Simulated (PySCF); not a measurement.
PySCF input (HF/def2-TZVPD):

```python
from pyscf import gto, scf, dft

mol = gto.M(
    atom='''
    B     0.04080847   -0.05580682    0.09112762
    H    -1.00450769    0.19862766   -0.59340311
    H     0.45813034   -0.62650713    1.02303099
    H     0.34233501    0.70691356   -0.88526598
    ''',
    basis='def2-tzvpd',
    charge=1,
    spin=1,
    verbose=4,
)

mf = scf.UHF(mol).density_fit(auxbasis='def2-universal-jkfit')
mf.conv_tol = 1e-9
mf.max_cycle = 100
mf.max_memory = 1500
mf.kernel()
if not mf.converged:
    mf = mf.newton()
    mf.kernel(mf.make_rdm1())
for _ in range(2):
    mo, _, stable, _ = mf.stability(return_status=True)
    if stable:
        break
    mf.kernel(mf.make_rdm1(mo, mf.mo_occ))
mf.analyze()
```

Output:

```
PySCF version 2.14.0

[INPUT] verbose = 4
[INPUT] num. atoms = 4
[INPUT] num. electrons = 7
[INPUT] charge = 1
[INPUT] spin (= nelec alpha-beta = 2S) = 1
[INPUT] symmetry False subgroup None
[INPUT] Mole.unit = angstrom
[INPUT] Symbol           X                Y                Z      unit          X                Y                Z       unit  Magmom
[INPUT]  1 B      0.040808470000  -0.055806820000   0.091127620000 AA    0.077116831863  -0.105459605683   0.172206244183 Bohr   0.0
[INPUT]  2 H     -1.004507690000   0.198627660000  -0.593403110000 AA   -1.898244424120   0.375351878163  -1.121369359365 Bohr   0.0
[INPUT]  3 H      0.458130340000  -0.626507130000   1.023030990000 AA    0.865740871954  -1.183926890787   1.933248388043 Bohr   0.0
[INPUT]  4 H      0.342335010000   0.706913560000  -0.885265980000 AA    0.646919411750   1.335873022141  -1.672910249595 Bohr   0.0

nuclear repulsion = 7.22618427533948
number of shells = 28
number of NR pGTOs = 85
number of NR cGTOs = 64
basis = def2-tzvpd
ecp = {}

******** <class 'pyscf.df.df_jk.DFUHF'> ********
method = DFUHF
initial guess = minao
damping factor = 0
level_shift factor = 0
DIIS = <class 'pyscf.scf.diis.CDIIS'>
diis_start_cycle = 1
diis_space = 8
diis_damp = 0
SCF conv_tol = 1e-09
SCF conv_tol_grad = None
SCF max_cycles = 100
direct_scf = False
number electrons alpha = 4  beta = 3
Set gradient conv threshold to 3.16228e-05
******** <class 'pyscf.df.df.DF'> ********
auxbasis = def2-universal-jkfit
init E= -26.0759332520038
  alpha nocc = 4  HOMO = -0.225604987070867  LUMO = -0.0209621316479396
  beta  nocc = 3  HOMO = -0.460703580084578  LUMO = -0.225604987070867

WARN: HOMO -0.225604987070867 >= LUMO -0.225604987070867

cycle= 1 E= -25.9207940578657  delta_E= 0.155  |g|= 0.252  |ddm|= 0.76
  alpha nocc = 4  HOMO = -0.832670874085716  LUMO = -0.288086485585771
  beta  nocc = 3  HOMO = -0.91338734270227  LUMO = -0.39897251199363
  HOMO = -0.832670874086  LUMO = -0.398972511994  gap/eV = 11.80153
cycle= 2 E= -25.9848470799143  delta_E= -0.0641  |g|= 0.0565  |ddm|= 0.279
  alpha nocc = 4  HOMO = -0.793269398794703  LUMO = -0.221353029463597
  beta  nocc = 3  HOMO = -0.86694191228634  LUMO = -0.322047076779548
  HOMO = -0.793269398795  LUMO = -0.32204707678  gap/eV = 12.82261
cycle= 3 E= -25.9878665483337  delta_E= -0.00302  |g|= 0.016  |ddm|= 0.111
  alpha nocc = 4  HOMO = -0.798506699613347  LUMO = -0.223075650989085
  beta  nocc = 3  HOMO = -0.869756426628753  LUMO = -0.317791749563805
  HOMO = -0.798506699613  LUMO = -0.317791749564  gap/eV = 13.08092
cycle= 4 E= -25.9881615173791  delta_E= -0.000295  |g|= 0.00337  |ddm|= 0.0297
  alpha nocc = 4  HOMO = -0.799957716896161  LUMO = -0.22372770554346
  beta  nocc = 3  HOMO = -0.870525305929517  LUMO = -0.317840697513555
[...]
  beta  nocc = 3  HOMO = -0.870801520422761  LUMO = -0.317595456551887
  HOMO = -0.800101369432  LUMO = -0.317595456552  gap/eV = 13.12965
Extra cycle  E= -25.9881797479053  delta_E= -2.83e-11  |g|= 2.73e-06  |ddm|= 6.04e-06
converged SCF energy = -25.9881797479053  <S^2> = 0.76083669  2S+1 = 2.0108075
uhf_internal: lowest eigs of H = [0.31275343 0.39124821 0.4016249 ]
<class 'pyscf.df.df_jk.DFUHF'> wavefunction is stable in the internal stability analysis
**** SCF Summaries ****
Total Energy =                         -25.988179747905306
Nuclear Repulsion Energy =               7.226184275339476
One-electron Energy =                  -45.753552635204585
Two-electron Energy =                   12.539188611959805
Two-electron Coulomb Energy =           17.149470680835552
DFT Exchange-Correlation Energy =       -4.610282068875748
HOMO-LUMO gap [eV] =                    13.129654652308060
**** MO energy ****
                             alpha | beta                alpha | beta
MO #1   energy= -8.01112895534599  | -8.00510716651102  occ= 1 | 1
MO #2   energy= -1.107731328476    | -0.992138311454825 occ= 1 | 1
MO #3   energy= -0.888167719547612 | -0.870801520422761 occ= 1 | 1
MO #4   energy= -0.800101369431809 | -0.317595456551887 occ= 1 | 0
MO #5   energy= -0.233820758080508 | -0.223723511198649 occ= 0 | 0
MO #6   energy= -0.11741123025768  | -0.112525003012214 occ= 0 | 0
MO #7   energy= -0.0855139363423946 | -0.067937217897601 occ= 0 | 0
MO #8   energy= -0.0763111705020302 | -0.0476128281878778 occ= 0 | 0
MO #9   energy= -0.0425795738944709 | -0.0390426355382383 occ= 0 | 0
MO #10  energy= -0.0355066793728371 | -0.0187409490595715 occ= 0 | 0
MO #11  energy= -0.0195105976311056 | -0.0150944670571993 occ= 0 | 0
MO #12  energy= -0.0117459425678007 | -0.00369829247231871 occ= 0 | 0
MO #13  energy= -0.00590568550339077 | -0.000420256511180328 occ= 0 | 0
MO #14  energy= 0.0249438057499015 | 0.0278851665534674 occ= 0 | 0
MO #15  energy= 0.0392890030922455 | 0.0439198864094212 occ= 0 | 0
MO #16  energy= 0.0602187327582193 | 0.0850925092711027 occ= 0 | 0
MO #17  energy= 0.0752970697533843 | 0.0911485073037114 occ= 0 | 0
MO #18  energy= 0.134315621585038  | 0.139728208747768  occ= 0 | 0
MO #19  energy= 0.148004526429153  | 0.153570979414037  occ= 0 | 0
MO #20  energy= 0.149228800798197  | 0.157988222620694  occ= 0 | 0
MO #21  energy= 0.155865481374884  | 0.16411144900077   occ= 0 | 0
MO #22  energy= 0.159465574105983  | 0.1649648210946    occ= 0 | 0
MO #23  energy= 0.189205488079379  | 0.189399718255688  occ= 0 | 0
MO #24  energy= 0.21360150381479   | 0.219253489026139  occ= 0 | 0
MO #25  energy= 0.238566553712463  | 0.244187390678386  occ= 0 | 0
MO #26  energy= 0.267296008954373  | 0.295679517132755  occ= 0 | 0
MO #27  energy= 0.294146145094656  | 0.304923093699652  occ= 0 | 0
MO #28  energy= 0.391969452019226  | 0.416117283307758  occ= 0 | 0
MO #29  energy= 0.393832375763485  | 0.423848598191159  occ= 0 | 0
MO #30  energy= 0.4015642887901    | 0.431774919700414  occ= 0 | 0
MO #31  energy= 0.448288632526863  | 0.457479589790578  occ= 0 | 0
MO #32  energy= 0.502629112548828  | 0.504830800729371  occ= 0 | 0
MO #33  energy= 0.621010616536611  | 0.64399703344758   occ= 0 | 0
MO #34  energy= 0.634651596244836  | 0.657834340643999  occ= 0 | 0
MO #35  energy= 0.707664479553651  | 0.728541751180718  occ= 0 | 0
MO #36  energy= 0.848331482013498  | 0.853251886449659  occ= 0 | 0
MO #37  energy= 0.992557242547823  | 1.00271282590255   occ= 0 | 0
MO #38  energy= 1.01417474643939   | 1.04129876480303   occ= 0 | 0
MO #39  energy= 1.0389678790655    | 1.05434555506127   occ= 0 | 0
MO #40  energy= 1.38904763982426   | 1.41613111797491   occ= 0 | 0
MO #41  energy= 1.40202459873789   | 1.43376587661831   occ= 0 | 0
MO #42  energy= 1.54434517060223   | 1.56824204219424   occ= 0 | 0
MO #43  energy= 1.54607137195478   | 1.57704609105443   occ= 0 | 0
MO #44  energy= 1.57126814207058   | 1.6009839132259    occ= 0 | 0
MO #45  energy= 1.67430134504875   | 1.70454715743518   occ= 0 | 0
MO #46  energy= 1.71731477621828   | 1.73338376526534   occ= 0 | 0
MO #47  energy= 1.7220268461839    | 1.75066130905501   occ= 0 | 0
MO #48  energy= 1.78170428143615   | 1.78655865401541   occ= 0 | 0
MO #49  energy= 1.81223662078475   | 1.83502763310128   occ= 0 | 0
MO #50  energy= 1.82428114219306   | 1.84517236184345   occ= 0 | 0
MO #51  energy= 1.85750266668115   | 1.87045972362413   occ= 0 | 0
MO #52  energy= 1.95835183881482   | 1.99060409847929   occ= 0 | 0
MO #53  energy= 2.15272788951473   | 2.16565918305878   occ= 0 | 0
MO #54  energy= 2.16793871033377   | 2.19124097260504   occ= 0 | 0
MO #55  energy= 2.26364613720876   | 2.28278141647753   occ= 0 | 0
MO #56  energy= 2.36791457050948   | 2.39249070627482   occ= 0 | 0
MO #57  energy= 2.51338532241581   | 2.51906374039194   occ= 0 | 0
MO #58  energy= 2.67109952753541   | 2.68990103343188   occ= 0 | 0
MO #59  energy= 2.76281509913045   | 2.80149521301646   occ= 0 | 0
MO #60  energy= 3.06347142177662   | 3.0889105692249    occ= 0 | 0
MO #61  energy= 3.2020150244218    | 3.20836053225396   occ= 0 | 0
MO #62  energy= 3.32348752271491   | 3.35529552847329   occ= 0 | 0
MO #63  energy= 3.48498487234765   | 3.48782432218032   occ= 0 | 0
MO #64  energy= 14.7753476289001   | 14.7794618461645   occ= 0 | 0

To work with the spin densities directly, `use mulliken_meta_spin()` only printing them here.

 ** Mulliken spin pop alpha/beta on meta-lowdin orthogonal AOs **
 ** Mulliken Spin Density (per AO)  **
spin_pop of  0 B 1s       -0.00001
spin_pop of  0 B 2s        0.00125
spin_pop of  0 B 3s        0.00084
spin_pop of  0 B 4s        0.00013
spin_pop of  0 B 5s        0.00003
spin_pop of  0 B 6s        0.00003
spin_pop of  0 B 2px       0.40660
spin_pop of  0 B 2py       0.05154
spin_pop of  0 B 2pz       0.00088
spin_pop of  0 B 3px       0.00519
spin_pop of  0 B 3py       0.00096
spin_pop of  0 B 3pz       0.00088
spin_pop of  0 B 4px       0.00020
spin_pop of  0 B 4py      -0.00002
spin_pop of  0 B 4pz      -0.00014
spin_pop of  0 B 3dxy      0.00022
spin_pop of  0 B 3dyz      0.00104
spin_pop of  0 B 3dz^2    -0.00039
spin_pop of  0 B 3dxz      0.00125
spin_pop of  0 B 3dx2-y2    0.00169
spin_pop of  0 B 4dxy      0.00002
spin_pop of  0 B 4dyz      0.00005
spin_pop of  0 B 4dz^2     0.00001
spin_pop of  0 B 4dxz      0.00013
spin_pop of  0 B 4dx2-y2    0.00008
spin_pop of  0 B 5dxy      0.00001
spin_pop of  0 B 5dyz      0.00003
spin_pop of  0 B 5dz^2     0.00000
spin_pop of  0 B 5dxz      0.00006
spin_pop of  0 B 5dx2-y2    0.00005
spin_pop of  0 B 4f-3      0.00003
spin_pop of  0 B 4f-2     -0.00019
spin_pop of  0 B 4f-1     -0.00008
spin_pop of  0 B 4f+0      0.00011
spin_pop of  0 B 4f+1     -0.00017
[...]
```
